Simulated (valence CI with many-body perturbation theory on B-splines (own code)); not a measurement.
# Forbidden lines of Og XLVI

Computed by relativistic CI+MBPT: five valence electrons over a frozen Dirac-Fock core [Xe] 4f14, radial functions for each j: 7 s, 7 p, 8 d, 6 f, 4 g, 1 h, with the one-electron correlation potential Σ1 (screened to all orders), the two-electron term Σ2, the three-electron term Σ3, Breit, model QED; selected single and double excitations, second order for the rest (own B-spline code, finite nucleus).

No measured spectrum was set against this ion. As an estimate, large intervals hold to a few tenths of a per cent, small ones and those within an open d or f shell to about a per cent. The list stops below the first excitations out of the core. Only levels of the ground parity were solved; by the run's estimate the other parity begins above the list, which can be wrong where configurations are misplaced. The start configuration was taken from a lighter ion of the sequence.

Lines 1 to 50 of 84 in falling wavelength, among levels below 148.16 eV, chosen from the decays that carry over 1 % of a level's rate. Wavelengths and rates use the calculated energies. Electric multipoles are in the length gauge, E1 and E2 with the static RPA response of the core. Weak lines are less certain than strong ones. Lines between different terms over intervals too small for the method are left out, as are lines whose strength nearly cancels. The highest levels of a list are the least certain. Branching is blank where the lifetime is uncertain.

Levels are named by their leading jj configuration (3d3/2^4 stands for four electrons in 3d with j = 3/2), which in mixed levels can hold well under half, so a name can repeat and another be missing. Letters in brackets count levels of one name in rising energy.

```csv
λ vac (nm),Upper,Lower,Type,A (s⁻¹),Branch %
1191,(5d3/2^3 5d5/2^2) J=11/2,(5d3/2^3 5d5/2^2) J=7/2 [a],E2,5.23e-07,
462.7,(5d3/2^3 5d5/2^2) J=9/2,(5d3/2^3 5d5/2^2) J=7/2 [a],M1,7.83e+01,2.1
248.9,(5d3/2^3 5d5/2^2) J=1/2,(5d3/2^3 5d5/2^2) J=3/2 [a],M1,1.03e+03,9.5
155.7,(5d3/2^3 5d5/2^2) J=5/2 [b],(5d3/2^3 5d5/2^2) J=5/2 [a],M1,1.36e+03,4.1
28.88,(5d3/2^2 5d5/2^3) J=1/2 [a],(5d3/2^3 5d5/2^2) J=3/2 [b],M1,1.93e+05,7.6
28.32,(5d3/2^2 5d5/2^3) J=3/2 [a],(5d3/2^3 5d5/2^2) J=3/2 [b],M1,9.88e+04,3.2
28.17,(5d3/2^2 5d5/2^3) J=5/2 [b],(5d3/2^3 5d5/2^2) J=3/2 [b],M1,9.13e+04,5.0
26.18,(5d3/2^2 5d5/2^3) J=5/2 [c],(5d3/2^3 5d5/2^2) J=3/2 [b],M1,5.03e+05,23.1
26.18,(5d3/2^2 5d5/2^3) J=3/2 [b],(5d3/2^3 5d5/2^2) J=3/2 [b],M1,8.51e+03,1.0
25.68,(5d3/2^2 5d5/2^3) J=9/2 [a],(5d3/2^3 5d5/2^2) J=7/2 [b],M1,1.90e+05,14.1
25.52,(5d3/2^2 5d5/2^3) J=7/2 [a],(5d3/2^3 5d5/2^2) J=5/2 [b],M1,3.28e+05,16.3
25.51,(5d3/2^2 5d5/2^3) J=5/2 [a],(5d3/2^3 5d5/2^2) J=3/2 [a],M1,1.07e+05,3.2
25.20,(5d3/2^2 5d5/2^3) J=5/2 [a],(5d3/2^3 5d5/2^2) J=7/2 [a],M1,2.01e+05,5.9
25.15,(5d3/2^2 5d5/2^3) J=1/2 [a],(5d3/2^3 5d5/2^2) J=1/2,M1,5.99e+05,23.8
25.01,(5d3/2^2 5d5/2^3) J=1/2 [b],(5d3/2^3 5d5/2^2) J=3/2 [b],M1,7.77e+04,5.2
24.94,(5d3/2^3 5d5/2^2) J=5/2 [a],(5d3/2^4 5d5/2) J=5/2,M1,1.86e+06,99.9
24.86,(5d3/2^2 5d5/2^3) J=7/2 [a],(5d3/2^3 5d5/2^2) J=9/2,M1,4.45e+05,22.1
24.72,(5d3/2^2 5d5/2^3) J=3/2 [a],(5d3/2^3 5d5/2^2) J=1/2,M1,1.75e+05,5.6
24.54,(5d3/2^2 5d5/2^3) J=11/2,(5d3/2^3 5d5/2^2) J=9/2,M1,1.97e+05,14.6
24.50,(5d3/2^2 5d5/2^3) J=5/2 [b],(5d3/2^3 5d5/2^2) J=7/2 [b],M1,1.99e+05,10.8
24.33,(5d3/2^2 5d5/2^3) J=9/2 [a],(5d3/2^3 5d5/2^2) J=9/2,M1,1.91e+04,1.4
23.94,(5d3/2^2 5d5/2^3) J=3/2 [a],(5d3/2^3 5d5/2^2) J=5/2 [b],M1,5.35e+05,17.1
23.84,(5d3/2^2 5d5/2^3) J=5/2 [b],(5d3/2^3 5d5/2^2) J=5/2 [b],M1,6.39e+05,34.9
23.77,(5d3/2^2 5d5/2^3) J=11/2,(5d3/2^3 5d5/2^2) J=11/2,M1,1.14e+06,85.2
23.59,(5d3/2^2 5d5/2^3) J=7/2 [a],(5d3/2^3 5d5/2^2) J=7/2 [a],M1,7.24e+05,36.0
23.57,(5d3/2^2 5d5/2^3) J=9/2 [a],(5d3/2^3 5d5/2^2) J=11/2,M1,4.40e+05,32.6
23.43,(5d3/2^2 5d5/2^3) J=9/2 [b],(5d3/2^3 5d5/2^2) J=7/2 [b],M1,1.85e+05,9.5
23.30,(5d3/2^2 5d5/2^3) J=5/2 [a],(5d3/2^3 5d5/2^2) J=5/2 [a],M1,3.07e+06,90.4
23.15,(5d3/2^2 5d5/2^3) J=7/2 [b],(5d3/2^3 5d5/2^2) J=7/2 [b],M1,2.17e+05,33.6
23.11,(5d3/2^2 5d5/2^3) J=9/2 [a],(5d3/2^3 5d5/2^2) J=7/2 [a],M1,6.91e+05,51.2
23.09,(5d3/2^3 5d5/2^2) J=7/2 [a],(5d3/2^4 5d5/2) J=5/2,M1,8.21e+05,99.4
23.07,(5d3/2^2 5d5/2^3) J=3/2 [b],(5d3/2^3 5d5/2^2) J=1/2,M1,9.62e+04,11.4
22.98,(5d3/2^2 5d5/2^3) J=5/2 [c],(5d3/2^3 5d5/2^2) J=7/2 [b],M1,6.40e+05,29.3
22.84,(5d3/2^2 5d5/2^3) J=1/2 [a],(5d3/2^3 5d5/2^2) J=3/2 [a],M1,1.72e+06,68.4
22.83,(5d3/2^3 5d5/2^2) J=3/2 [a],(5d3/2^4 5d5/2) J=5/2,M1,1.65e+06,100.0
22.78,(5d3/2^2 5d5/2^3) J=13/2,(5d3/2^3 5d5/2^2) J=11/2,M1,2.62e+05,98.3
22.78,(5d3/2^2 5d5/2^3) J=13/2,(5d3/2^3 5d5/2^2) J=11/2,E2,2.70e+03,1.0
22.56,(5d3/2^2 5d5/2^3) J=7/2 [b],(5d3/2^3 5d5/2^2) J=5/2 [b],M1,3.27e+04,5.0
22.48,(5d3/2^2 5d5/2^3) J=3/2 [a],(5d3/2^3 5d5/2^2) J=3/2 [a],M1,1.53e+06,48.8
22.40,(5d3/2^2 5d5/2^3) J=5/2 [c],(5d3/2^3 5d5/2^2) J=5/2 [b],M1,6.74e+04,3.1
22.40,(5d3/2^2 5d5/2^3) J=3/2 [b],(5d3/2^3 5d5/2^2) J=5/2 [b],M1,5.18e+05,61.2
22.39,(5d3/2^2 5d5/2^3) J=5/2 [b],(5d3/2^3 5d5/2^2) J=3/2 [a],M1,2.58e+05,14.1
22.30,(5d3/2^2 5d5/2^3) J=9/2 [b],(5d3/2^3 5d5/2^2) J=9/2,M1,1.11e+06,56.8
22.16,(5d3/2^2 5d5/2^3) J=1/2 [b],(5d3/2^3 5d5/2^2) J=1/2,M1,7.79e+05,52.6
22.15,(5d3/2^2 5d5/2^3) J=5/2 [b],(5d3/2^3 5d5/2^2) J=7/2 [a],M1,6.10e+05,33.3
22.04,(5d3/2^2 5d5/2^3) J=7/2 [b],(5d3/2^3 5d5/2^2) J=9/2,M1,3.54e+05,54.7
21.99,(5d3/2^3 5d5/2^2) J=9/2,(5d3/2^4 5d5/2) J=5/2,E2,3.61e+03,97.5
21.93,(5d3/2^2 5d5/2^3) J=7/2 [a],(5d3/2^3 5d5/2^2) J=5/2 [a],M1,4.93e+05,24.5
21.89,(5d3/2^2 5d5/2^3) J=7/2 [c],(5d3/2^3 5d5/2^2) J=7/2 [b],M1,4.24e+05,41.2
21.66,(5d3/2^2 5d5/2^3) J=9/2 [b],(5d3/2^3 5d5/2^2) J=11/2,M1,3.56e+05,18.2
```

The calculation behind this needed 4.6 min of wall time on one thread of Arm Neoverse V1. The host was shared with other jobs, which can slow a run.
